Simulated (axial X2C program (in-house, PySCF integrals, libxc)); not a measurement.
## Spin–orbit effects down a group: molecules with Na (ions), HF

Computed with an in-house all-electron X2C program for linear molecules (integrals from PySCF), spin-free (one-electron X2C) or two-component (2c: spin–orbit coupling with atomic mean-field Coulomb and Gaunt terms, which also bring small scalar terms), in Dyall basis sets with cores contracted in-house; open shells are unrestricted.

Basis sets: Cr dyall-cv3z, Mo dyall-cv3z, Na dyall-cv3z, Sg dyall-cv3z.

```json
{"molecule": "NaCr⁺", "spin-free state": "M_S = 3, Λ = 0", "Re (Å)": "3.364", "ωe (cm⁻¹)": "113.8", "De (eV)": "0.68", "2c state": "Ω = 3", "Re 2c (Å)": "3.365", "ωe 2c (cm⁻¹)": "113.8", "De 2c (eV)": "0.68"}
{"molecule": "NaMo⁺", "spin-free state": "M_S = 3, Λ = 0", "Re (Å)": "3.382", "ωe (cm⁻¹)": "112.8", "De (eV)": "0.66", "2c state": "Ω = 3", "Re 2c (Å)": "3.383", "ωe 2c (cm⁻¹)": "112.7", "De 2c (eV)": "0.65"}
{"molecule": "NaSg⁺", "spin-free state": "M_S = 2, Λ = 2", "Re (Å)": "3.271", "ωe (cm⁻¹)": "123.8", "De (eV)": "0.46", "2c state": "Ω = 0", "Re 2c (Å)": "3.301", "ωe 2c (cm⁻¹)": "121.9", "De 2c (eV)": "n/a"}
```

Question: Work out the shifts from the spin-free to the two-component result.

Answer: 

```
molecule  2c state      ΔRe (Å)   Δωe (cm⁻¹)  ΔDe (eV)
   NaCr⁺     Ω = 3        0.001          0.0      0.00
   NaMo⁺     Ω = 3        0.001         -0.1     -0.01
   NaSg⁺     Ω = 0  other state  other state       n/a
```

Shifts of one unit in the last digit are rounding.

Fragments in 2c: Cr + Na+, Mo + Na+, Sg + Na+. Each entry is the lowest single determinant of a limited PBE0 search at one distance. De goes to single-determinant-based atoms at the same level (for ions the charge split of lowest energy) and is withheld (n/a) where an atom does not fit its ground term or J level. Main or longest-lived isotopes. One determinant is a doubtful description, or other states lie close, for NaCr⁺, NaMo⁺, NaSg⁺; these need not be ground states, and all values refer to the states named. Some open-shell Ω = 0 determinants are out of reach, so the Ω given for NaCr⁺, NaMo⁺ need not be the lowest component. With several unpaired electrons the Ω given is that of one determinant, not necessarily of the lowest component. Where the atoms have a lower orbital projection than the molecule, De at mean-field level may be about a tenth of an eV too small. The lowest determinant changes configuration between the Hamiltonians for NaSg⁺, so two states are compared there.

Time and hardware: 6 timed runs behind this (inputs of 2 atoms) took 2.2 to 5.9 s of wall time each (median 4.5 s), on one thread of Arm Neoverse V1 (where recorded). Some hosts were shared with other jobs, which can slow a run.
